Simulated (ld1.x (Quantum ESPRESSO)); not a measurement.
**LDA (PZ) PAW dataset for Pa (Z = 91), scalar-relativistic all-electron reference.**

The input file (ld1.x (Quantum ESPRESSO) 7.5):

```
&input
   title='Pa', zed=91., rel=1, dft='PZ', iswitch=3,
   config='[Rn] 5f2 6d1 7s1 7p1',
   nld=4, rlderiv=3.75, eminld=-5.0, emaxld=5.0, deld=0.02
 /
 &inputp
   pseudotype=3, lpaw=.true., tm=.true., lloc=-1, rcloc=3.15,
   nlcc=.false.,
   which_augfun='BESSEL', rmatch_augfun=0.75,
   file_pseudopw='Pa.UPF', file_wfcaegen='ae.wfc', file_wfcncgen='nc.wfc', file_beta='beta', file_chi='chi', file_wfcusgen='us.wfc'
 /
8
6S  1  0   2.00   0.00  2.60  3.00  0.0
7S  2  0   1.00   0.00  2.60  3.00  0.0
6P  2  1   6.00   0.00  3.10  3.45  0.0
7P  3  1   1.00   0.00  3.10  3.45  0.0
6D  3  2   1.00   0.00  2.75  2.90  0.0
6D  3  2   0.00   0.75  2.75  2.90  0.0
5F  4  3   2.00   0.00  1.05  1.35  0.0
5F  4  3   0.00   0.90  1.05  1.35  0.0
 &test
   configts(1)='5f2 6s2 6p6 6d1 7s1 7p1'
 /
```

Command:

```bash
ld1.x < Pa.in > Pa.out
```

The program printed (shortened: banner, matrices, multipoles, cross overlaps and the repeated all-electron block are left out):

```
Program LD1 v.7.5
     --------------------------- All-electron run ----------------------------

     Pa
     scalar relativistic calculation

     atomic number is 91.00
     dft =PZ   lsd =0 sic =0 latt =0  beta=0.20 tr2=1.0E-14
     Exchange-correlation= PZ
                           (   1   1   0   0   0   0   0)
     mesh =1291 r(mesh) = 100.90107 a.u. xmin = -7.00 dx = 0.01250
     1 Ry =  13.60569312 eV, c = 137.03599908

     n l     nl                  e(Ry)          e(Ha)          e(eV)
     1 0     1S 1( 2.00)     -8303.2700     -4151.6350   -112971.7431
     2 0     2S 1( 2.00)     -1546.1599      -773.0799    -21036.5770
     2 1     2P 1( 6.00)     -1289.0214      -644.5107    -17538.0292
     3 0     3S 1( 2.00)      -388.9034      -194.4517     -5291.3007
     3 1     3P 1( 6.00)      -317.3672      -158.6836     -4318.0005
     4 0     4S 1( 2.00)       -98.3566       -49.1783     -1338.2099
     4 1     4P 1( 6.00)       -74.9866       -37.4933     -1020.2453
     3 2     3D 1(10.00)      -254.3633      -127.1817     -3460.7896
     5 0     5S 1( 2.00)       -21.7617       -10.8808      -296.0824
     5 1     5P 1( 6.00)       -14.5687        -7.2843      -198.2169
     4 2     4D 1(10.00)       -51.1637       -25.5819      -696.1182
     6 0     6S 1( 2.00)        -3.4735        -1.7368       -47.2596
     5 2     5D 1(10.00)        -6.9443        -3.4722       -94.4826
     4 3     4F 1(14.00)       -25.7630       -12.8815      -350.5240
     6 1     6P 1( 6.00)        -1.7539        -0.8769       -23.8625
     5 3     5F 1( 2.00)        -0.2802        -0.1401        -3.8127
     6 2     6D 1( 1.00)        -0.2613        -0.1306        -3.5548
     7 0     7S 1( 1.00)        -0.3800        -0.1900        -5.1703
     7 1     7P 1( 1.00)        -0.1380        -0.0690        -1.8776

     final scf error:  1.2E-15 reached in  39 iterations

     Etot =  -54384.302684 Ry,  -27192.151342 Ha, -739936.133030 eV

     Ekin =   63734.120034 Ry,   31867.060017 Ha,  867146.878644 eV
     Encl = -137502.412586 Ry,  -68751.206293 Ha,-1870815.629313 eV
     Eh   =   20282.187936 Ry,   10141.093968 Ha,  275953.224925 eV
     Exc  =    -898.198069 Ry,    -449.099034 Ha,  -12220.607286 eV

     normalization and overlap integrals

     s(1S/1S) =  1.000000  <r> =   0.0139  <r2> =    0.0003  r(max) =   0.0082
     s(2S/2S) =  1.000000  <r> =   0.0582  <r2> =    0.0040  r(max) =   0.0492
     s(2P/2P) =  1.000000  <r> =   0.0541  <r2> =    0.0036  r(max) =   0.0419
     s(3S/3S) =  1.000000  <r> =   0.1503  <r2> =    0.0259  r(max) =   0.1390
     s(3P/3P) =  1.000000  <r> =   0.1543  <r2> =    0.0276  r(max) =   0.1407
     s(4S/4S) =  1.000000  <r> =   0.3260  <r2> =    0.1199  r(max) =   0.3093
     s(4P/4P) =  1.000000  <r> =   0.3509  <r2> =    0.1398  r(max) =   0.3293
     s(3D/3D) =  1.000000  <r> =   0.1403  <r2> =    0.0230  r(max) =   0.1152
     s(5S/5S) =  1.000000  <r> =   0.6814  <r2> =    0.5189  r(max) =   0.6467
     s(5P/5P) =  1.000000  <r> =   0.7679  <r2> =    0.6618  r(max) =   0.7147
     s(4D/4D) =  1.000000  <r> =   0.3644  <r2> =    0.1528  r(max) =   0.3334
     s(6S/6S) =  1.000000  <r> =   1.5064  <r2> =    2.5348  r(max) =   1.3863
     s(5D/5D) =  1.000000  <r> =   0.9070  <r2> =    0.9346  r(max) =   0.8201
     s(4F/4F) =  1.000000  <r> =   0.3623  <r2> =    0.1539  r(max) =   0.2906
     s(6P/6P) =  1.000000  <r> =   1.8601  <r2> =    3.8946  r(max) =   1.6514
     s(5F/5F) =  1.000000  <r> =   1.5918  <r2> =    3.2324  r(max) =   1.1070
     s(6D/6D) =  1.000000  <r> =   3.1840  <r2> =   12.0076  r(max) =   2.4330
     s(7S/7S) =  1.000000  <r> =   4.0085  <r2> =   18.1256  r(max) =   3.4526
     s(7P/7P) =  1.000000  <r> =   5.8003  <r2> =   38.2561  r(max) =   4.8995

     ------------------------ End of All-electron run ------------------------

     --------------------- Generating PAW atomic setup --------------------

      Generating local potential from pseudized AE potential:
      Matching radius rcloc =   3.1500

      Local pseudo, rcloc= 3.124 Estimated cut-off energy=     2.53 Ry

      Computing core charge for PAW:

       r > 1.18 : true rho core
       r < 1.18 : rho core = a sin(br)/r    a=  18.65  b=   2.28

      Integrated core pseudo-charge :  12.46
      Wfc-us  6S rcutus= 2.972  Estimated cut-off energy=     6.67 Ry
      Wfc-us  7S rcutus= 2.972  Estimated cut-off energy=    13.57 Ry
      Wfc-us  6P rcutus= 3.453  Estimated cut-off energy=     7.45 Ry
      Wfc-us  7P rcutus= 3.453  Estimated cut-off energy=    13.93 Ry
      Wfc-us  6D rcutus= 2.898  Estimated cut-off energy=    13.47 Ry
      Wfc-us  6D rcutus= 2.898  Estimated cut-off energy=    17.66 Ry
      Wfc-us  5F rcutus= 1.335  Estimated cut-off energy=    86.57 Ry
      Wfc-us  5F rcutus= 1.335  Estimated cut-off energy=    90.05 Ry

     Required augmentation: BESSEL   radius:    0.750000
     Suggested rho cutoff for augmentation: 273.84 Ry

     Estimated PAW energy = -968.329543 Ryd

     ------------------- End of pseudopotential generation -------------------

     Computing logarithmic derivative in   3.74496
     Computing logarithmic derivative in   3.74496
     Computing the partial wave expansion
     R is outside the sphere for l=    0 j= 0.00
     R is outside the sphere for l=    0 j= 0.00
     R is outside the sphere for l=    1 j= 0.00
     R is outside the sphere for l=    1 j= 0.00
     R is outside the sphere for l=    2 j= 0.00
     R is outside the sphere for l=    2 j= 0.00
     R is outside the sphere for l=    3 j= 0.00
     R is outside the sphere for l=    3 j= 0.00

     ---------------------- Testing the pseudopotential ----------------------

     Pa
     scalar relativistic calculation

     atomic number is 91.00   valence charge is 13.00
     dft = SLA  PZ   NOGX NOGC   lsd =0 sic =0 latt =0  beta=0.20 tr2=1.0E-14
     mesh =1291 r(mesh) = 100.90107 xmin = -7.00 dx = 0.01250

     n l     nl             e AE (Ry)        e PS (Ry)    De AE-PS (Ry)
     4 3     5F   1( 2.00)       -0.28023       -0.28034        0.00011
     1 0     6S   1( 2.00)       -3.47352       -3.47362        0.00010
     2 1     6P   1( 6.00)       -1.75386       -1.75397        0.00011
     3 2     6D   1( 1.00)       -0.26127       -0.26132        0.00004
     2 0     7S   1( 1.00)       -0.38001       -0.38000       -0.00001
     3 1     7P   1( 1.00)       -0.13800       -0.13798       -0.00002

     eps = 6.7E-15  iter = 14

     Etot =  -54384.302684 Ry,  -27192.151342 Ha, -739936.133030 eV
     Etotps =  -968.329529 Ry,    -484.164764 Ha,  -13174.794413 eV

     Ekin =     178.591431 Ry,      89.295715 Ha,    2429.860204 eV
     Encl =    -319.101571 Ry,    -159.550786 Ha,   -4341.598056 eV
     Ehrt =      70.378262 Ry,      35.189131 Ha,     957.545031 eV
     Ecxc =    -898.197650 Ry,    -449.098825 Ha,  -12220.601592 eV

     ---------------------- End of pseudopotential test ----------------------
```

The ghost test of this file was not conclusive. Its overlap operator is not positive definite in a basis up to 400 Ry (lowest eigenvalue s -0.04, p -8.90, d -344.95), so the file is unfit for use: the generalised eigenproblem breaks down once the basis is large enough, and its test numbers describe a broken file.

Generation and configuration tests took about 1.8 s on one core of a shared server CPU.

Transferability test of the new file with ld1.x, input:

```
&input
   title='Pa', zed=91., rel=1, dft='PZ', iswitch=2,
   config='[Rn] 5f2 6d1 7s1 7p1'
 /
 &test
   file_pseudo='Pa.UPF', nconf=10,
   configts(1)='5f2 6s2 6p6 6d1 7s1 7p1',
   configts(2)='5f2 6s2 6p6 6d1 7s2 7p0',
   configts(3)='5f2 6s2 6p6 6d1 7s1 7p0',
   configts(4)='5f2 6s2 6p6 6d1 7s0 7p0',
   configts(5)='5f2 6s2 6p5 6d1 7s2 7p0',
   configts(6)='5f3 6s2 6p6 6d1 7s0 7p0',
   configts(7)='5f2 6s2 6p6 6d1.5 7s1.5 7p0',
   configts(8)='5f2 6s2 6p6 6d0 7s0 7p0',
   configts(9)='5f2 6s2 6p6 6d1 7s1 7p1', lsdts(9)=1,
   configts(10)='5f2 6s2 6p6 6d1 7s2 7p0', lsdts(10)=1
 /
```

```bash
ld1.x < Pa.test.in > Pa.test.out
```

Pseudopotential blocks of its output, shortened (energy terms left out):

```
     ---------------------- Testing the pseudopotential ----------------------

     n l     nl             e AE (Ry)        e PS (Ry)    De AE-PS (Ry)
     4 3     5F   1( 2.00)       -0.28023       -0.28034        0.00011
     1 0     6S   1( 2.00)       -3.47352       -3.47362        0.00010
     2 1     6P   1( 6.00)       -1.75386       -1.75397        0.00011
     3 2     6D   1( 1.00)       -0.26127       -0.26132        0.00004
     2 0     7S   1( 1.00)       -0.38001       -0.38000       -0.00001
     3 1     7P   1( 1.00)       -0.13800       -0.13798       -0.00002

     eps = 7.3E-15  iter = 15

     Etot =  -54384.302684 Ry,  -27192.151342 Ha, -739936.133028 eV
     Etotps =  -968.329530 Ry,    -484.164765 Ha,  -13174.794421 eV

     ---------------------- End of pseudopotential test ----------------------
```

The test run then stopped with an error in new_paw_hamiltonian: “negative rho”.
